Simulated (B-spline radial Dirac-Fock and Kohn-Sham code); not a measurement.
Atomic SCF run for Tl⁺

ΔSCF core binding energies without Breit or QED terms, calculated with a radial B-spline solver. Keys: rel is the Hamiltonian (dirac, or spin-free x2c and nr, where L3 and M5 stand for the whole 2p and 3d shells), method is hf or an exchange,correlation pair (spin-unpolarised, also for the hole states), nuc the nuclear model, radius_factor scales its radius, rmax is the box in bohr, h the logarithmic mesh step, order the B-spline order, points the quadrature points per cell, c_factor scales the speed of light, and damp, ndamp, maxit and tol steer the iteration. The run stops when the commutator error falls below 10·tol·max(1, Z/10), or the numerical noise floor, and the energy has settled to about 1e-8 Ha; the virial ratio is −V/T.

Input (task.json):

```json
{"items": [{"Z": 81, "q": 1, "cfg": [[1, 0, 2], [2, 0, 2], [2, 1, 6], [3, 0, 2], [3, 1, 6], [3, 2, 10], [4, 0, 2], [4, 1, 6], [4, 2, 10], [4, 3, 14], [5, 0, 2], [5, 1, 6], [5, 2, 10], [6, 0, 2]], "A": 205, "rrms": 5.4759, "do": "settings", "holes": ["K", "L3", "M5"],
  "settings": [{"rel": "dirac", "method": "hf", "nuc": "fermi", "radius_factor": 1.0, "rmax": 45.0, "h": 0.22, "order": 8, "points": 10, "c_factor": 1.0, "maxit": 60, "damp": 0.5, "ndamp": 3, "tol": 1e-08}]}]}
```

Command: `python xray2_run.py task.json out`

Ground-state iterations:

```
iter   energy (Ha)        error
   1   -20273.17506551  1.64e+00
   2   -20273.79988082  1.81e-01
   3   -20274.65914708  2.06e-02
   4   -20274.66064573  9.90e-03
   5   -20274.66097116  8.24e-04
   6   -20274.66099013  2.25e-04
   7   -20274.66099204  5.44e-05
   8   -20274.66099221  3.63e-05
   9   -20274.66099227  6.53e-06
  10   -20274.66099227  9.65e-07
  11   -20274.66099227  2.91e-08
```

The ground state converged in 11 iterations, with total energy -20274.66099 Ha, virial ratio 1.86406 and highest orbital energy -18.76 eV. ΔSCF binding energies: K (1s) 86013.7 eV, L3 (2p3/2) 12708.7 eV, M5 (3d5/2) 2407.6 eV.
